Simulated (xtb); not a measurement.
xtb input:

```bash
xtb mol.xyz --gfn 1 --opt tight --chrg 0 --uhf 1
```
mol.xyz:
```
2

Mg    -0.00000000    -0.00000000    -1.30205059
Cl     0.00000000     0.00000000     0.91909453
```

Q: Which total energy does the run end on?

A: -4.98432 Eh (GFN1-xTB).
